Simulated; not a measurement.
Values are calculated unless marked as measured or tabulated.
Problem. Ra+, 87 electrons, occupied as [Rn] 7s(up 0.5, down 0.5) (fractional occupations, a model configuration). Level of theory: scalar-relativistic Kohn-Sham, r2SCAN, spin-polarised, spherical densities, finite nucleus; meta-GGA in the generalised Kohn-Sham scheme; Fermi nuclear charge, rms radius 5.7211 fm (a radial shooting solver on a logarithmic mesh with Libxc functionals). Some entries of the table are withheld. Estimate them.

orbital  occ.  eigenvalue (hartree)  r(max) (bohr)  <r^2> (bohr^2)
1s          2             -3831.034       0.008783       0.0002964
2s          2             -705.5208            (1)        0.004452
2p          6             -594.6546        0.04363             (2)
3s          2             -175.6792         0.1458         0.02849
3p          6             -144.4111         0.1475         0.03010
3d         10             -115.2873         0.1205         0.02503
4s          2             -43.56418         0.3259          0.1333
4p          6             -33.29323         0.3460          0.1540
4d         10             -22.24798         0.3501          0.1698
4f         14             -10.33115         0.3088          0.1773
5s          2              -9.26585         0.6898          0.6016
5p          6              -6.20385         0.7651          0.7667
5d         10              -2.80997         0.8801           1.131
6s          2              -1.52917          1.525           3.171
6p          6              -0.83820          1.831           4.877
7s          1              -0.27677          3.971           21.67

Solution. 
(1) 2s r(max) (bohr): 0.05164
(2) 2p <r^2> (bohr^2): 0.003897

Run time: the run behind this took 0.29 s on one thread (processor not recorded).
